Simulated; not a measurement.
Values are calculated unless marked as measured or tabulated.
Minus the highest occupied eigenvalue as an estimate of the ionisation energy, Eu20+ to Eu39+. The LB94 potential has the -1/r tail that LDA and GGA lack but no energy functional. Code: a radial shooting solver on a logarithmic mesh with Libxc functionals. Model: scalar-relativistic Kohn-Sham, LB94 model potential, spin-polarised, spherical densities, finite nucleus; open shells are filled with parallel spins first (spin-orbit coupling, left out, can overturn this in heavy ions); Fermi nuclear charge, rms radius 5.1115 fm.

species	configuration	HOMO	-e(HOMO) (eV)	<r> (bohr)	IE, NIST (eV)	kind
Eu20+	[Kr] 4d7	4d down	631.06	0.582	630	theory
Eu21+	[Kr] 4d6	4d down	669.34	0.575	667	theory
Eu22+	[Kr] 4d5	4d up	713.56	0.570	709	theory
Eu23+	[Kr] 4d4	4d up	753.25	0.563	755	theory
Eu24+	[Kr] 4d3	4d up	793.57	0.557	795	theory
Eu25+	[Kr] 4d2	4d up	834.54	0.551	838	theory
Eu26+	[Kr] 4d1	4d up	876.15	0.544	879	theory
Eu27+	[Kr]	4p	1050.7	0.532	1037	theory
Eu28+	[Ar] 3d10 4s2 4p5	4p down	1093.9	0.528	1078	theory
Eu29+	[Ar] 3d10 4s2 4p4	4p down	1137.6	0.523	1124	theory
Eu30+	[Ar] 3d10 4s2 4p3	4p up	1185.7	0.520	1167	theory
Eu31+	[Ar] 3d10 4s2 4p2	4p up	1230.3	0.516	1249	theory
Eu32+	[Ar] 3d10 4s2 4p1	4p up	1275.5	0.511	1296	theory
Eu33+	[Ar] 3d10 4s2	4s	1422.9	0.496	1406	theory
Eu34+	[Ar] 3d10 4s1	4s up	1471.2	0.492	1456.1	semi-emp.
Eu35+	[Ar] 3d10	3d	2493.1	0.219	2495	theory
Eu36+	[Ar] 3d9	3d down	2594.2	0.217	2591	theory
Eu37+	[Ar] 3d8	3d down	2696.7	0.215	2697	theory
Eu38+	[Ar] 3d7	3d down	2800.3	0.213	2807	theory
Eu39+	[Ar] 3d6	3d down	2905.1	0.211	2914	theory

Reference values: NIST Atomic Spectra Database (exp. = measured, semi-emp. = semi-empirical, theory = theoretical value adopted there). Open shells are spherical and high-spin; term and fine-structure splittings are not resolved. Spin-orbit splitting is averaged out at the scalar-relativistic level.

Timing: 20 timed runs behind this took 0.18 to 0.28 s of wall time each (median 0.24 s), on one thread (processor not recorded).
